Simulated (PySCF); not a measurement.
States of one metal complex from SC-NEVPT2 in the d shell, PySCF, above the ground state:

| 2S+1 | degeneracy | energy / cm⁻¹ | f (electric dipole) |
| --- | --- | --- | --- |
| 4 | 1 | 0 | – |
| 4 | 2 | 3437 | 1.1e-05 |
| 4 | 1 | 6265 | 0 |
| 4 | 1 | 7016 | 3.3e-05 |
| 4 | 2 | 8069 | 6.5e-05 |
| 2 | 1 | 18284 | – |
| 2 | 2 | 18348 | – |
| 2 | 1 | 18431 | – |
| 2 | 1 | 19190 | – |
| 2 | 1 | 19276 | – |
| 4 | 1 | 19489 | 2.9e-04 |
| 4 | 2 | 19736 | 4.5e-04 |

Q: Which of these complexes, all computed at model or optimised geometries, gave the data?
A. [Cr(H2O)4]3+ (d3, tetrahedral)
B. CoBr2 (d7, linear)
C. [Cr(CNH)6]3+ (d3, octahedral)
D. [Co(SH)4]2- (d7, tetrahedral)

A: D. [Co(SH)4]2- (d7, tetrahedral) has 4B (from 4A2), then 4E (from 4T2) at 3437, 4B (from 4T2) at 6265 cm⁻¹ (NEVPT2). The others: CoBr2 (d7, linear) has 4Φg, then 4Δg at 833, 4Πg at 1653 cm⁻¹ (NEVPT2); [Cr(H2O)4]3+ (d3, tetrahedral) has 4E (from 4T1), then 4A2 (from 4T1) at 2073, 4B2 (from 4T2) at 4536 cm⁻¹ (NEVPT2); [Cr(CNH)6]3+ (d3, octahedral) has 4A2g, then 2Eg at 16125, 2T1g at 16885 cm⁻¹ (NEVPT2).

On [Co(SH)4]2-: NEVPT2 lifts 4E (from 4T2) from 2217 to 3437 cm⁻¹; on the d shell alone such lifts tend to overshoot.

Time and hardware: 4 timed runs behind this (inputs of 3 to 19 atoms) took 7.1 to 50 s of wall time each, on one thread of various Arm Neoverse and Intel Xeon processors. The hosts were shared, so the times are rough.
